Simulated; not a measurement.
Input (MP2/def2-TZVP):

Input:
```yaml
crystal:
  periodic: [false, false, false]
  atoms:
    - {symbol: Be, position_ang: [0.00000000, 0.00000000, 0.00000000]}
    - {symbol: Cl, position_ang: [-0.00000000, -0.00000000, -1.80410498]}
    - {symbol: Cl, position_ang: [0.00000000, 0.00000000, 1.80410498]}
basis:
  gaussian:
    orbitals: def2-TZVP
magnetization: {spin_polarized: false}
correlation: {method: mp2, electrons: outside_noble_gas}
relax: {f_tol: 0.003, max_steps: 100}
```

End of the output:

```
integrals: 0.04 GiB planned
654 factors; integrals over basis functions are off by at most 3.9e-4 eV
mean field: 0.19 GiB planned
mean field -25410.46562415 eV, -933.8173878552 hartree, gradient 2.2e-6 eV, S^2 0.000000; 1 other end points of the search recorded, 0 dependent functions left out
11 core orbitals not correlated
reference -25410.46562415 eV, -933.8173878552 hartree; 8, 8 occupied and 74, 74 virtual orbitals, 654 factors
densities: 0.14 GiB planned
second order -10.95956965 eV of doubles, -0.00000000 eV of singles
the calculation of the forces begins
Total energy: -25421.42519380 eV, -934.2201446111 hartree
Atom 0 at    -0.000000     0.000000    -0.000000 Å, force    -0.000000    -0.000000     0.000000 eV/Å
Atom 1 at     0.000000    -0.000000    -1.813647 Å, force     0.000000     0.000000    -0.001178 eV/Å
Atom 2 at     0.000000    -0.000000     1.813647 Å, force     0.000000     0.000000     0.001178 eV/Å
Dipole moment:     0.000000    -0.000000     0.000000 e Å
Checks for a lower state left out: cluster_reference
```
